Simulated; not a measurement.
The caesium ion Cs2+, 53 electrons, occupied as [Kr] 4d10 5s1.5 5p5 6s0.5 (fractional occupations, a model configuration). Calculated with a radial shooting solver on a logarithmic mesh with Libxc functionals: scalar-relativistic Kohn-Sham, SOGGA, spin-unpolarised, spherical densities, finite nucleus; Fermi nuclear charge, rms radius 4.8041 fm.

Normalised radial functions P(r) = r R(r), r in bohr:

r	4p	4d	5s
0.002265	0.0061	0.0000	0.0572
0.003545	0.0133	0.0001	0.0797
0.005594	0.0292	0.0005	0.1062
0.008826	0.0627	0.0016	0.1297
0.01392	0.1288	0.0057	0.1338
0.02179	0.2419	0.0184	0.0926
0.03439	0.4003	0.0565	-0.0192
0.05425	0.5116	0.1550	-0.1698
0.0856	0.3483	0.3545	-0.2056
0.134	-0.2355	0.6036	0.0354
0.2114	-0.7607	0.6182	0.3208
0.3335	-0.1756	-0.0008	0.0255
0.5262	1.0982	-0.9452	-0.4809
0.8236	1.2010	-1.1648	0.0018
1.299	0.4101	-0.5890	0.8384
2.05	0.0412	-0.1217	0.7073
3.235	0.0008	-0.0074	0.1808
5.063	0.0000	-0.0001	0.0122
7.988	0.0000	0.0000	0.0001
12.6	0.0000	0.0000	0.0000

4p: eigenvalue -180.79 eV, 2 radial nodes at r = 0.115, 0.355 bohr, <r> = 0.739 bohr, 90 % of the charge inside 1.08 bohr. 4d: eigenvalue -94.248 eV, 1 radial node at r = 0.333 bohr, <r> = 0.835 bohr, 90 % of the charge inside 1.26 bohr. 5s: eigenvalue -45.027 eV, 4 radial nodes at r = 0.0323, 0.128, 0.340, 0.823 bohr, <r> = 1.69 bohr, 90 % of the charge inside 2.42 bohr.

Timing: the calculation behind this took 0.12 s of wall time on one thread (processor not recorded).
